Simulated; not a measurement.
AlCl2Me (CH3AlCl2). The state is a singlet with charge 0. Geometry PBE0-D4/def2-SVP, basis def2-TZVP.

```
run  HOMO (eV)  LUMO (eV)
  A      -7.56      -1.69
  B      -8.88      -0.91
  C      -7.50      -1.56
  D      -7.94      -1.46
  E     -12.00       1.93
  F      -8.36      -1.09
```

Q: The runs used B97M-V, HF, PBE, PBE0, r2SCANh, revPBE. Estimate which is which.

A: A PBE (0 % exact exchange); B PBE0 (25 % exact exchange); C revPBE (0 % exact exchange); D B97M-V (0 % exact exchange); E HF (100 % exact exchange); F r2SCANh (10 % exact exchange). Exact exchange lowers occupied and raises empty levels; among semilocal functionals meta-GGAs tend to open the gap a little, and such runs are hard to tell apart. The gap grows from 5.87 eV (PBE) to 13.93 eV (HF).

Cost: 6 timed runs behind this (inputs of 7 atoms) took 0.65 to 3.5 s of wall time each (median 1.3 s), on 4 threads of Arm Neoverse V2. The hosts were shared, so the times are rough. The program was a development build.
